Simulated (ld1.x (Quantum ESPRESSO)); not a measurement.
## Configuration tests for astatine (TM)

```json
{
 "Element": "At (Z = 85)",
 "Generator": "ld1.x (Quantum ESPRESSO) 7.5",
 "Type": "norm-conserving Troullier–Martins (Kleinman–Bylander form)",
 "Functional": "LDA (PZ)",
 "Relativity": "scalar-relativistic",
 "Frozen core": "[Xe] 4f14",
 "Valence charge": "17",
 "Reference configuration": "5d10 6s2 6p4.5 (charge +0.5)",
 "Partial waves": "6s (bound): rc 1.65 bohr; 5d (bound): rc 1.00 bohr; 6p (bound): rc 2.15 bohr",
 "Local potential": "the p channel",
 "Core correction": "none"
}
```

Energies are relative to the spin-unpolarised reference configuration 5d10 6s2 6p4.5; without spin polarisation the order of configurations can differ from experiment. Spin-polarised rows fill each open shell by Hund’s rule, majority spin first.

```tsv
valence configuration	charge	ΔE all-electron (eV)	error AE − PS (meV)
5d10 6s2 6p5	0	-4.365	+2.7
5d10 6s2 6p4	+1	6.327	-2.6
5d10 6s2 6p3	+2	25.289	-5.2
5d10 6s1 6p6	0	8.617	-6.7
5d10 6s1 6p5	+1	19.967	-5.3
5d10 6s2 6p1	+4	90.766	+6.7
5d10 6s2 6p2	+3	53.244	-2.4
5d10 6s2 6p4.5 (spin-polarised)	+0.5	-0.267	+7.0
5d10 6s2 6p5 (spin-polarised)	0	-4.475	+5.4
```

Levels in the configuration 5d10 6s1 6p5:

```json
{"level": "5d", "all-electron (eV)": "-50.304", "pseudo (eV)": "-50.339"}
{"level": "6s", "all-electron (eV)": "-29.196", "pseudo (eV)": "-29.191"}
{"level": "6p", "all-electron (eV)": "-15.399", "pseudo (eV)": "-15.388"}
```

Time and hardware: the run behind this took 2.5 s on one thread (processor not recorded).
